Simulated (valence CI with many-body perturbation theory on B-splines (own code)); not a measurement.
**No⁶¹⁺: E2, M1 decay**

Calculated by valence CI with perturbative core correlation (CI+MBPT): five valence electrons over a frozen Dirac-Fock core [Kr], a basis of 7 s, 7 p, 8 d, 6 f, 4 g, 1 h functions for each j, with the one-electron correlation potential Σ1, the two-electron term Σ2, the three-electron term Σ3, Breit, model QED; selected CI, second order for the rest (own B-spline code, finite nucleus).

The last digits are not significant, and no measured levels were compared; by estimate large intervals hold to a few tenths of a per cent, small ones and those within an open d or f shell to about a per cent. The list stops below the first excitations out of the core. Only levels of the ground parity were solved; by the run's estimate the other parity begins above the list, which can be wrong where configurations are misplaced.

Lines 1 to 50 of 71 in falling wavelength, among levels below 218.41 eV, chosen from the decays that carry over 1 % of a level's rate. Wavelengths and rates use the calculated energies. Electric multipoles are in the length gauge, E1 and E2 with the static RPA response of the core. Weak lines are less certain than strong ones. Lines between different terms over intervals too small for the method are left out, as are lines whose strength nearly cancels. The highest levels of a list are the least certain. Branching is blank where the lifetime is uncertain.

Levels are named by their leading jj configuration (3d3/2^4 stands for four electrons in 3d with j = 3/2), which in mixed levels can hold well under half, so a name can repeat and another be missing. Letters in brackets count levels of one name in rising energy.

```csv
λ vac (Å),Upper,Lower,Type,A (s⁻¹),Branch %
9097,(4d3/2^3 4d5/2^2) J=11/2,(4d3/2^3 4d5/2^2) J=7/2 [a],E2,1.84e-07,
3865,(4d3/2^3 4d5/2^2) J=9/2,(4d3/2^3 4d5/2^2) J=11/2,M1,1.14e+02,1.5
2712,(4d3/2^3 4d5/2^2) J=9/2,(4d3/2^3 4d5/2^2) J=7/2 [a],M1,3.82e+02,5.1
1398,(4d3/2^3 4d5/2^2) J=1/2,(4d3/2^3 4d5/2^2) J=3/2 [a],M1,5.75e+03,21.4
894.5,(4d3/2^3 4d5/2^2) J=5/2 [b],(4d3/2^3 4d5/2^2) J=5/2 [a],M1,7.20e+03,5.8
620.9,(4d3/2^3 4d5/2^2) J=3/2 [b],(4d3/2^3 4d5/2^2) J=3/2 [a],M1,5.96e+03,1.1
160.2,(4d3/2^2 4d5/2^3) J=1/2 [a],(4d3/2^3 4d5/2^2) J=3/2 [b],M1,1.16e+06,8.0
157.8,(4d3/2^2 4d5/2^3) J=3/2 [a],(4d3/2^3 4d5/2^2) J=3/2 [b],M1,5.39e+05,3.0
157.0,(4d3/2^2 4d5/2^3) J=5/2 [b],(4d3/2^3 4d5/2^2) J=3/2 [b],M1,5.38e+05,5.2
146.1,(4d3/2^2 4d5/2^3) J=3/2 [b],(4d3/2^3 4d5/2^2) J=3/2 [b],M1,5.77e+04,1.2
146.0,(4d3/2^2 4d5/2^3) J=5/2 [c],(4d3/2^3 4d5/2^2) J=3/2 [b],M1,2.86e+06,23.0
143.4,(4d3/2^2 4d5/2^3) J=9/2 [a],(4d3/2^3 4d5/2^2) J=7/2 [b],M1,1.01e+06,13.2
142.3,(4d3/2^2 4d5/2^3) J=7/2 [a],(4d3/2^3 4d5/2^2) J=5/2 [b],M1,1.85e+06,16.1
142.1,(4d3/2^2 4d5/2^3) J=5/2 [a],(4d3/2^3 4d5/2^2) J=3/2 [a],M1,5.98e+05,3.1
140.3,(4d3/2^2 4d5/2^3) J=5/2 [a],(4d3/2^3 4d5/2^2) J=7/2 [a],M1,1.20e+06,6.2
140.1,(4d3/2^2 4d5/2^3) J=1/2 [a],(4d3/2^3 4d5/2^2) J=1/2,M1,3.45e+06,23.8
139.5,(4d3/2^2 4d5/2^3) J=1/2 [b],(4d3/2^3 4d5/2^2) J=3/2 [b],M1,4.34e+05,5.2
138.8,(4d3/2^3 4d5/2^2) J=5/2 [a],(4d3/2^4 4d5/2) J=5/2,M1,1.07e+07,100.0
138.4,(4d3/2^2 4d5/2^3) J=7/2 [a],(4d3/2^3 4d5/2^2) J=9/2,M1,2.57e+06,22.3
138.3,(4d3/2^2 4d5/2^3) J=3/2 [a],(4d3/2^3 4d5/2^2) J=1/2,M1,1.02e+06,5.7
137.3,(4d3/2^2 4d5/2^3) J=11/2,(4d3/2^3 4d5/2^2) J=9/2,M1,1.12e+06,14.5
136.6,(4d3/2^2 4d5/2^3) J=5/2 [b],(4d3/2^3 4d5/2^2) J=7/2 [b],M1,1.07e+06,10.3
135.9,(4d3/2^2 4d5/2^3) J=9/2 [a],(4d3/2^3 4d5/2^2) J=9/2,M1,1.09e+05,1.4
133.8,(4d3/2^2 4d5/2^3) J=3/2 [a],(4d3/2^3 4d5/2^2) J=5/2 [b],M1,3.06e+06,17.1
133.2,(4d3/2^2 4d5/2^3) J=5/2 [b],(4d3/2^3 4d5/2^2) J=5/2 [b],M1,3.66e+06,35.1
132.6,(4d3/2^2 4d5/2^3) J=11/2,(4d3/2^3 4d5/2^2) J=11/2,M1,6.58e+06,85.4
131.7,(4d3/2^2 4d5/2^3) J=7/2 [a],(4d3/2^3 4d5/2^2) J=7/2 [a],M1,4.14e+06,35.9
131.3,(4d3/2^2 4d5/2^3) J=9/2 [b],(4d3/2^3 4d5/2^2) J=7/2 [b],M1,1.07e+06,9.7
131.2,(4d3/2^2 4d5/2^3) J=9/2 [a],(4d3/2^3 4d5/2^2) J=11/2,M1,2.55e+06,33.0
130.2,(4d3/2^2 4d5/2^3) J=5/2 [a],(4d3/2^3 4d5/2^2) J=5/2 [a],M1,1.76e+07,90.3
129.5,(4d3/2^2 4d5/2^3) J=7/2 [b],(4d3/2^3 4d5/2^2) J=7/2 [b],M1,1.25e+06,34.1
129.4,(4d3/2^2 4d5/2^3) J=9/2 [a],(4d3/2^3 4d5/2^2) J=7/2 [a],M1,4.02e+06,52.1
129.2,(4d3/2^2 4d5/2^3) J=3/2 [b],(4d3/2^3 4d5/2^2) J=1/2,M1,5.38e+05,11.3
129.0,(4d3/2^3 4d5/2^2) J=7/2 [a],(4d3/2^4 4d5/2) J=5/2,M1,4.67e+06,99.8
128.2,(4d3/2^2 4d5/2^3) J=5/2 [c],(4d3/2^3 4d5/2^2) J=7/2 [b],M1,3.82e+06,30.6
127.7,(4d3/2^2 4d5/2^3) J=13/2,(4d3/2^3 4d5/2^2) J=11/2,M1,1.49e+06,99.4
127.4,(4d3/2^3 4d5/2^2) J=3/2 [a],(4d3/2^4 4d5/2) J=5/2,M1,9.50e+06,100.0
127.4,(4d3/2^2 4d5/2^3) J=1/2 [a],(4d3/2^3 4d5/2^2) J=3/2 [a],M1,9.86e+06,68.1
126.4,(4d3/2^2 4d5/2^3) J=7/2 [b],(4d3/2^3 4d5/2^2) J=5/2 [b],M1,1.96e+05,5.3
125.8,(4d3/2^2 4d5/2^3) J=3/2 [a],(4d3/2^3 4d5/2^2) J=3/2 [a],M1,8.81e+06,49.4
125.3,(4d3/2^2 4d5/2^3) J=5/2 [b],(4d3/2^3 4d5/2^2) J=3/2 [a],M1,1.48e+06,14.2
125.3,(4d3/2^2 4d5/2^3) J=3/2 [b],(4d3/2^3 4d5/2^2) J=5/2 [b],M1,3.02e+06,63.7
125.2,(4d3/2^2 4d5/2^3) J=5/2 [c],(4d3/2^3 4d5/2^2) J=5/2 [b],M1,3.85e+05,3.1
124.9,(4d3/2^2 4d5/2^3) J=9/2 [b],(4d3/2^3 4d5/2^2) J=9/2,M1,6.33e+06,57.1
124.0,(4d3/2^2 4d5/2^3) J=1/2 [b],(4d3/2^3 4d5/2^2) J=1/2,M1,4.44e+06,53.0
123.8,(4d3/2^2 4d5/2^3) J=5/2 [b],(4d3/2^3 4d5/2^2) J=7/2 [a],M1,3.55e+06,34.0
123.3,(4d3/2^2 4d5/2^3) J=7/2 [b],(4d3/2^3 4d5/2^2) J=9/2,M1,2.01e+06,54.9
123.1,(4d3/2^3 4d5/2^2) J=9/2,(4d3/2^4 4d5/2) J=5/2,E2,6.91e+03,93.3
122.8,(4d3/2^2 4d5/2^3) J=7/2 [a],(4d3/2^3 4d5/2^2) J=5/2 [a],M1,2.85e+06,24.7
122.6,(4d3/2^2 4d5/2^3) J=7/2 [c],(4d3/2^3 4d5/2^2) J=7/2 [b],M1,2.40e+06,41.4
```

Timing: the run behind this took 3 min of wall time on one thread of Arm Neoverse V2. The host was shared with other jobs.
